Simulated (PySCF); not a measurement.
Positional isomers: thieno[3,2-b]thiophene methoxy+silyl. Gas-phase values, no solvent. One relaxed conformer stands for each flexible species; it need not be the lowest. Strings in code marks are SMILES.

The numbers are results of M06-2X/def2-TZVP // PBE0-D3(BJ)/def2-SVP (PySCF), not measurements. All candidates: neutral, multiplicity 1. Excitations are Tamm–Dancoff values on a coarser integration grid. The basis has no diffuse functions, so Rydberg states are missing or too high.

```yaml
T1 excitation (TDA): 3.32 eV
HOMO: -6.87 eV
S1 excitation (TDA): 4.82 eV
```

Task: Say which member has these values.
A. `COc1sc2ccsc2c1[SiH3]` (C–O–C–S torsion 1°)
B. `COc1cc2sc([SiH3])cc2s1` (C–O–C–S torsion 0°)
C. `COc1csc2c([SiH3])csc12` (C–O–C–C torsion 0°)
D. `COc1csc2cc([SiH3])sc12` (C–O–C–C torsion 0°)

Result: B, `COc1cc2sc([SiH3])cc2s1` (C–O–C–S torsion 0°). The others give `COc1sc2ccsc2c1[SiH3]` (C–O–C–S torsion 1°): 3.45 eV, -6.85 eV, 5.04 eV; `COc1csc2cc([SiH3])sc12` (C–O–C–C torsion 0°): 3.44 eV, -7.10 eV, 4.82 eV; `COc1csc2c([SiH3])csc12` (C–O–C–C torsion 0°): 3.59 eV, -7.11 eV, 4.99 eV
